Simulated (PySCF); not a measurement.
Spectrum to structure. Theory: PySCF, TDDFT CAM-B3LYP/def2-SVPD, vertical, gas phase, core orbitals frozen in the response. Geometries: PBE0-D3(BJ)/def2-SVP, one conformer each.

| state | λ (nm) | f |
| --- | --- | --- |
| S1 | 167.7 | 0.0021 |
| S2 | 164.3 | 0.041 |
| S3 | 155.6 | 0.0085 |
| S4 | 147.0 | 0.192 |
| S5 | 142.7 | 0.0001 |
| S6 | 142.2 | 0.0000 |
| S7 | 141.6 | 0.059 |
| S8 | 140.3 | 0.014 |
| S9 | 140.1 | 0.044 |
| S10 | 139.3 | 0.058 |

Triplets computed (Tamm–Dancoff): 6.58, 6.86, 7.24, 7.82 eV.

Question: Which candidate is it? All have the formula C3H10BN.
A. `CCCBN`
B. `C=C[BH2-][NH2+]C`
C. `[BH3-][NH2+]CC=C`

Answer: A. Its S1, at 7.40 eV, is the highest among the candidates; the nearest of the others has S1 at 6.98 eV. S1 is HOMO→LUMO+2 (94%). Löwdin shares by element: HOMO carbon 35% or more, boron 27%, hydrogen 14% or more (atoms not listed hold the other 24%); LUMO boron 48%, hydrogen 19% or more, nitrogen 6% (atoms not listed hold the other 28%). At the same level the other candidates give, for their lowest levels:
- `C=C[BH2-][NH2+]C`: 214 nm (f 0.006); 180 nm (f 0.290); 175 nm (f 0.000); 175 nm (f 0.034); 174 nm (f 0.008); T1 4.35 eV; HOMO -7.89, LUMO 0.64 eV
- `[BH3-][NH2+]CC=C`: 178 nm (f 0.039); 178 nm (f 0.022); 169 nm (f 0.010); 166 nm (f 0.239); 163 nm (f 0.001); T1 4.43 eV; HOMO -9.15, LUMO 0.65 eV

Conformer computed: `[CH3:1][CH2:2][CH2:3][BH:4][NH2:5]`: C1–C2–C3–B4 180°, C2–C3–B4–N5 0°, H–N5–B4–C3 0°, H–N5–B4–C3 180°.


Run times: 3 timed runs behind this (TDDFT CAM-B3LYP/def2-SVPD; inputs of 15 atoms) took 33 s to 3.9 min of wall time each, on one thread of Arm Neoverse N1 or Arm Neoverse V2. The hosts were shared with other jobs.
